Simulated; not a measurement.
Reactions of CH$_{3}$Br$_{2}$Ga (`[CH3][Ga]([Br])[Br]`).

Calculated with an electronic-structure code (gas phase, PBE0-D4/def2-TZVP geometries, no zero-point term in ΔE). CCSD(T)/CBS adds triple-zeta CCSD(T) − MP2 to the extrapolated MP2 energy (def2 sets, frozen cores). This one scheme is used for every species, atoms too. DFT in def2-TZVPP. B3LYP here is the variant with VWN-RPA as its local correlation; programs differ in this. Open shells (•) are unrestricted, without spin–orbit coupling. Spin–orbit coupling would lower the free atoms: a little for C; clearly for Br, Ga. For Br, Ga outer-core shells are correlated without core-valence functions, so the limit isn't a true one: a few kJ/mol of doubt a bond, and 10 to 20 or more in all where bonds break to atoms. Scalar relativity is left out up to krypton. Each species was taken in one conformer, which may not be the lowest.

```csv
reaction,revPBE-D4 (kJ/mol),B3LYP-D4 (kJ/mol),ωB97M-V (kJ/mol)
`[CH3][Ga]([Br])[Br]` + H₂ → `[Br][GaH][Br]` + CH₄,-19,-26,-25
`[CH3][Ga]([Br])[Br]` → `[CH2]` (triplet) + `[Br][GaH][Br]`,471,473,482
`[CH3][Ga]([Br])[Br]` + H–F → `[F][Ga]([Br])[Br]` + CH₄,-73,-80,-77
`[CH3][Ga]([Br])[Br]` + H₂S → `[CH3][Ga]([SH])[Br]` + HBr,31,37,37
`[CH3][Ga]([Br])[Br]` + `CBBO` → `CBBOC` + `[Br][GaH][Br]`,89,88,91
`[CH3][Ga]([Br])[Br]` + NH₃ → `[NH2][Ga]([Br])[Br]` + CH₄,-38,-44,-42
`[CH3][Ga]([Br])[Br]` + HCl → `[Cl][Ga]([Br])[Br]` + CH₄,-107,-112,-109
`[CH3][Ga]([Br])[Br]` → 2 Br• + C• + Ga• + 3 H•,2178,2184,2199
`[CH3][Ga]([Br])[Br]` + `O[SiH3]` → `[SiH3][O][Ga]([Br])[Br]` + CH₄,-62,-72,-66
`[CH3][Ga]([Br])[Br]` + `SSS` → `CSSS` + `[Br][GaH][Br]`,31,36,37
```

**Question.** Give the CCSD(T)/CBS values in the same order. (Best estimate.)

**Answer.** The calculation gave: -19, 485, -66, 36, 99, -43, -105, 2235, -67, 42 kJ/mol.

Largest T1 diagnostic: 0.014, for `SSS`.

Wall-clock times of runs on species here (2 to 13 atoms): revPBE-D4/def2-TZVPP single point (20 runs), 0.1 to 5 s each on 2 to 4 threads; PBE0-D4/def2-TZVP vibrational analysis (20 runs), 0.15 s to 2.5 min each on 2 to 4 threads, plus one NVIDIA H100 GPU for 2 of the runs. They ran on various AMD EPYC, Arm Neoverse and Intel Xeon processors (where recorded). Some hosts and some GPUs were shared with other jobs. The program was a development build.
